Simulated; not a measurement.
Cl4Ga, charge -1, singlet, at a GFN2-xTB geometry (such geometries of metal compounds can be far from the true shape) (a gas-phase anion, bound at this level). Base run: the program with PBE0/cc-pVDZ.

The input:
Input:
```yaml
crystal:
  periodic: [false, false, false]
  atoms:
    - {symbol: Ga, position_ang: [0.00000000, 0.00000000, -0.00000000]}
    - {symbol: Cl, position_ang: [1.71278737, -0.59908363, -1.19330116]}
    - {symbol: Cl, position_ang: [0.65537446, 0.49189976, 2.01122558]}
    - {symbol: Cl, position_ang: [-0.93767909, 1.73912871, -0.90149802]}
    - {symbol: Cl, position_ang: [-1.43048275, -1.63194484, 0.08357359]}
basis:
  gaussian:
    orbitals: cc-pVDZ
hamiltonian:
  xc: pbe0
total_charge: -1
```

Variants of this job, named by their change:

| change | ΔE vs base (eV) | <S^2> |
|---|---|---|
| base | 0.00 | 0.000 |
| charge = 0; multiplicity = 2 | 6.12 | 0.753 |
| charge = -1; multiplicity = 3; reference = restricted open-shell | 6.95 | 2.000 |
| charge = 0; multiplicity = 4; reference = restricted open-shell | [?] | 3.750 |
| charge = 0; multiplicity = 4 | 12.59 | 3.759 |
| charge = 1; multiplicity = 1 | 18.20 | 0.000 |
| charge = -2; multiplicity = 2; reference = restricted open-shell | 6.14 | 0.750 |
| reference = unrestricted | 0.00 | 0.000 |
| charge = -2; multiplicity = 2 | 6.13 | 0.751 |
| charge = -1; multiplicity = 3 | [?] | [?] |
| charge = -1; multiplicity = 5; reference = restricted open-shell | 15.43 | 6.000 |
| charge = -1; multiplicity = 5 | [?] | [?] |

Fill in the missing entries.


- charge = 0; multiplicity = 4; reference = restricted open-shell, ΔE vs base (eV): 12.67
- charge = -1; multiplicity = 3, ΔE vs base (eV): 6.92
- charge = -1; multiplicity = 3, <S^2>: 2.003
- charge = -1; multiplicity = 5, ΔE vs base (eV): 15.36
- charge = -1; multiplicity = 5, <S^2>: 6.005

All states are at the same geometry, so the differences are vertical. Another spin state of an ion may lie lower. Anions depend strongly on diffuse functions, and one that lies above the neutral species isn't bound at this level. A row whose <S^2> is well above S(S+1) is a mixture of spin states.
